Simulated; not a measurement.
Relaxation of Cu(tfac)(CO) (C₆H₄CuF₃O₃) with RKS PBE-D4/def2-SVP.

```sh
$ dft run in.yaml --threads 2 --pin off --events-out ev --progress --plain --max-ram 32768MiB --backend cuda --devices 0, --max-vram 18GiB
```

```yaml
crystal:
  periodic: [false, false, false]
  atoms:
    - {symbol: Cu, position_ang: [-1.168050, -1.968780, 0.014460]}
    - {symbol: O, position_ang: [0.701480, -1.591020, 0.012230]}
    - {symbol: C, position_ang: [1.204030, -0.435990, 0.003140]}
    - {symbol: C, position_ang: [2.703430, -0.349620, -0.005100]}
    - {symbol: C, position_ang: [0.464560, 0.765200, -0.001780]}
    - {symbol: C, position_ang: [-0.916830, 0.795230, 0.003560]}
    - {symbol: C, position_ang: [-1.538570, 2.203880, -0.001100]}
    - {symbol: F, position_ang: [-1.138690, 2.912670, -1.071640]}
    - {symbol: F, position_ang: [-1.159430, 2.910460, 1.078300]}
    - {symbol: F, position_ang: [-2.867830, 2.187180, -0.013820]}
    - {symbol: O, position_ang: [-1.741950, -0.159980, 0.012540]}
    - {symbol: H, position_ang: [3.083070, -0.860210, -0.888720]}
    - {symbol: H, position_ang: [3.095640, -0.876090, 0.863310]}
    - {symbol: H, position_ang: [3.050010, 0.677860, 0.000990]}
    - {symbol: H, position_ang: [0.994120, 1.703250, -0.010330]}
    - {symbol: C, position_ang: [-2.085030, -3.472790, 0.008130]}
    - {symbol: O, position_ang: [-2.679970, -4.441260, -0.004170]}
basis:
  gaussian: {orbitals: def2-SVP}
hamiltonian: {xc: pbe, dispersion: d4}
scf: {lower_state_search: "off"}
output: {orbitals: {seedname: orbitals}}
relax: {f_tol: 0.03, max_steps: 70}
```

Run time 24 s (2 threads of AMD EPYC 7R13 on a shared host and a share (18 GiB) of an NVIDIA H100 80GB HBM3), peak host memory 0.85 GiB.

Positions (Å) and forces (eV/Å) at steps 1, 2, 3, 4, 5 of 5:

```xyz
17
step=1 energy=-65171.9658 eV
Cu   -1.168   -1.969    0.014   -0.149   -0.404    0.006
O     0.701   -1.591    0.012    0.097   -1.012    0.006
C     1.204   -0.436    0.003    0.544    0.718   -0.004
C     2.703   -0.350   -0.005   -0.440   -0.026    0.004
C     0.465    0.765   -0.002    0.246   -0.447    0.003
C    -0.917    0.795    0.004   -0.481    0.760   -0.005
C    -1.539    2.204   -0.001   -0.199    0.360   -0.001
F    -1.139    2.913   -1.072    0.320    0.110   -0.609
F    -1.159    2.910    1.078    0.310    0.106    0.618
F    -2.868    2.187   -0.014   -0.595   -0.335   -0.007
O    -1.742   -0.160    0.013   -0.680   -0.013    0.005
H     3.083   -0.860   -0.889    0.281   -0.330   -0.538
H     3.096   -0.876    0.863    0.286   -0.342    0.530
H     3.050    0.678    0.001    0.300    0.638    0.002
H     0.994    1.703   -0.010    0.371    0.620   -0.006
C    -2.085   -3.473    0.008    0.808    1.235    0.012
O    -2.680   -4.441   -0.004   -1.019   -1.636   -0.014
17
step=2 energy=-65172.0878 eV
Cu   -1.180   -1.978    0.013   -0.062   -0.217    0.006
O     0.708   -1.598    0.010    0.197   -0.297    0.000
C     1.216   -0.431    0.002    0.121    0.308   -0.001
C     2.723   -0.358   -0.005   -0.166   -0.006    0.001
C     0.467    0.776   -0.002    0.101   -0.243    0.000
C    -0.930    0.817    0.002   -0.184    0.205    0.001
C    -1.560    2.229   -0.001   -0.049    0.016   -0.001
F    -1.153    2.929   -1.083    0.082    0.075   -0.182
F    -1.174    2.924    1.092    0.079    0.071    0.185
F    -2.895    2.184   -0.014   -0.171   -0.077   -0.003
O    -1.759   -0.147    0.011   -0.191    0.227   -0.001
H     3.107   -0.880   -0.898    0.079   -0.094   -0.148
H     3.118   -0.897    0.873    0.079   -0.097    0.146
H     3.095    0.677    0.002    0.094    0.168    0.001
H     1.007    1.725   -0.010    0.106    0.174   -0.002
C    -2.095   -3.494    0.009   -0.095   -0.184   -0.008
O    -2.695   -4.478   -0.001   -0.022   -0.031    0.006
17
step=3 energy=-65172.1069 eV
Cu   -1.189   -1.992    0.011    0.026   -0.019    0.005
O     0.717   -1.604    0.008    0.086   -0.009   -0.002
C     1.221   -0.429    0.001   -0.052    0.057    0.002
C     2.732   -0.360   -0.005   -0.004    0.001   -0.001
C     0.468    0.777   -0.003    0.018   -0.043    0.000
C    -0.936    0.830    0.001   -0.029   -0.041   -0.001
C    -1.568    2.245   -0.001    0.007   -0.039    0.000
F    -1.160    2.946   -1.086   -0.003    0.016    0.002
F    -1.181    2.938    1.098   -0.003    0.014    0.000
F    -2.905    2.190   -0.014    0.008    0.009   -0.001
O    -1.770   -0.133    0.009    0.012    0.137   -0.001
H     3.118   -0.888   -0.901   -0.005    0.006    0.010
H     3.126   -0.906    0.877   -0.006    0.007   -0.009
H     3.116    0.677    0.003   -0.002   -0.014    0.000
H     1.014    1.730   -0.010   -0.004   -0.008    0.000
C    -2.103   -3.518    0.010   -0.044   -0.054   -0.008
O    -2.700   -4.504    0.002   -0.006   -0.020    0.005
17
step=4 energy=-65172.1079 eV
Cu   -1.190   -1.998    0.010    0.030    0.016    0.003
O     0.721   -1.606    0.007    0.010   -0.008    0.000
C     1.221   -0.429    0.001   -0.027    0.016   -0.002
C     2.731   -0.357   -0.005    0.005    0.000    0.000
C     0.467    0.776   -0.003    0.009   -0.005    0.000
C    -0.937    0.831    0.001   -0.013   -0.025    0.001
C    -1.566    2.247   -0.001   -0.001   -0.001   -0.001
F    -1.157    2.949   -1.085    0.002    0.001    0.003
F    -1.179    2.940    1.098    0.001   -0.001   -0.001
F    -2.903    2.195   -0.014    0.004    0.002   -0.001
O    -1.771   -0.130    0.008    0.004    0.026    0.000
H     3.118   -0.885   -0.900   -0.001    0.001    0.003
H     3.125   -0.903    0.877   -0.001    0.002   -0.002
H     3.115    0.679    0.003   -0.001   -0.003    0.000
H     1.014    1.728   -0.010   -0.001   -0.003    0.000
C    -2.106   -3.526    0.010   -0.036   -0.036   -0.007
O    -2.703   -4.512    0.004    0.017    0.018    0.005
17
step=5 energy=-65172.1080 eV
Cu   -1.188   -1.999    0.010    0.014    0.005    0.003
O     0.723   -1.607    0.006   -0.003   -0.007   -0.002
C     1.220   -0.429    0.000   -0.005    0.007    0.005
C     2.730   -0.356   -0.005    0.003    0.000   -0.002
C     0.466    0.775   -0.004    0.005    0.001   -0.001
C    -0.937    0.831    0.000   -0.005   -0.006   -0.001
C    -1.565    2.247    0.000    0.000    0.002    0.000
F    -1.154    2.950   -1.084    0.001    0.000    0.002
F    -1.178    2.939    1.099    0.000   -0.001    0.000
F    -2.902    2.196   -0.015    0.001    0.002   -0.001
O    -1.772   -0.130    0.007   -0.004    0.000    0.000
H     3.118   -0.884   -0.899    0.000    0.000    0.001
H     3.125   -0.901    0.877   -0.001    0.001    0.000
H     3.113    0.681    0.003    0.000    0.000    0.000
H     1.013    1.727   -0.010    0.000   -0.001    0.000
C    -2.108   -3.527    0.010   -0.009    0.002   -0.006
O    -2.705   -4.513    0.005    0.004   -0.002    0.004
```
